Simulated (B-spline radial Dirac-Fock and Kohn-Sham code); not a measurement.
Electron momentum distribution of Fm⁹⁺: Compton profiles

System: Fm⁹⁺, [Rn] 5f5.

The run's input, task.json:

```json
{"items": [{
  "Z": 100,
  "q": 9,
  "cfg": [[1, 0, 2], [2, 0, 2], [2, 1, 6], [3, 0, 2], [3, 1, 6], [3, 2, 10], [4, 0, 2], [4, 1, 6], [4, 2, 10], [4, 3, 14], [5, 0, 2], [5, 1, 6], [5, 2, 10], [5, 3, 5], [6, 0, 2], [6, 1, 6]],
  "A": 257,
  "rrms": 5.8852,
  "do": ["scatter"],
  "s": [0.0, 0.08, 0.09, 0.11, 0.13, 0.16, 0.19, 0.24, 0.28, 0.34, 0.42, 0.5, 0.61, 0.74, 0.89, 1.08, 1.3, 1.58, 1.91, 2.31, 2.79, 3.37, 4.08],
  "pz": [0, 0.1, 0.2, 0.3, 0.4, 0.5, 0.6, 0.8, 1.0, 1.2, 1.4, 1.6, 1.8, 2.0, 2.5, 3.0, 4.0, 5.0, 7.0, 10.0, 15.0, 20.0, 30.0, 40.0, 60.0, 100.0],
  "hv_scatter": [1000, 5000, 8047.8, 30000, 100000, 200000, 500000, 1000000]
}]}
```

Launch: `python xray_run.py task.json out`

Model: the impulse approximation on Dirac-Fock orbitals of the configuration average with a finite nucleus. Program: a radial B-spline solver. pz is in atomic units of momentum; subshell profiles are per electron, for a selection of subshells; open shells are spread over both j values by their weights.

```csv
pz,J total,J 2s1/2,J 4s1/2,J 4d3/2,J 6p3/2
0,7.877,0.0234,0.0999,0.0514,0.298
0.2,7.844,0.0234,0.0996,0.0514,0.298
0.3,7.803,0.0234,0.0994,0.0514,0.297
0.4,7.742,0.0234,0.0990,0.0514,0.295
0.5,7.662,0.0234,0.0985,0.0514,0.292
0.6,7.562,0.0234,0.0979,0.0514,0.286
0.8,7.300,0.0234,0.0964,0.0514,0.265
1,6.970,0.0234,0.0945,0.0514,0.233
1.2,6.599,0.0234,0.0923,0.0514,0.192
1.4,6.220,0.0233,0.0897,0.0514,0.149
1.6,5.862,0.0233,0.0868,0.0514,0.109
1.8,5.544,0.0233,0.0836,0.0514,0.0757
2,5.269,0.0232,0.0803,0.0514,0.0519
2.5,4.720,0.0231,0.0711,0.0513,0.0267
3,4.235,0.0229,0.0614,0.0510,0.0243
4,3.271,0.0226,0.0428,0.0498,0.0176
5,2.550,0.0221,0.0279,0.0471,0.00696
7,1.846,0.0209,0.0132,0.0365,0.00277
10,1.213,0.0186,0.0108,0.0170,0.00132
15,0.6127,0.0141,0.00569,0.00315,0.000304
20,0.3548,0.00967,0.00155,0.00216,0.000207
30,0.1461,0.00363,0.000996,0.00132,2.65e-05
40,0.07166,0.00123,0.000422,0.000449,2.09e-05
60,0.02397,0.000545,4.20e-05,4.73e-05,8.80e-06
100,0.005969,0.000387,2.71e-05,1.38e-06,< 1e-6
```

J(0) = 7.877. The 6p3/2 subshell gives the largest part, 15 %.

Mean momentum ⟨p⟩ by subshell (a.u.): 1s1/2 132, 2s1/2 46.8, 2p1/2 60.3, 2p3/2 45.6, 3s1/2 22.8, 3p1/2 27.1, 3p3/2 22.7, 3d3/2 27.2, 3d5/2 26.0, 4s1/2 12.3, 4p1/2 13.8, 4p3/2 12.1, 4d3/2 13.6, 4d5/2 13.1, 4f5/2 14.5, 4f7/2 14.3, 5s1/2 6.42, 5p1/2 6.93, 5p3/2 6.12, 5d3/2 6.36, 5d5/2 6.13, 5f5/2 5.70, 5f7/2 5.60, 6s1/2 3.16, 6p1/2 3.32, 6p3/2 2.93.

Values without a named source are computed, but for edge energies of neutral atoms, which are taken from tables.
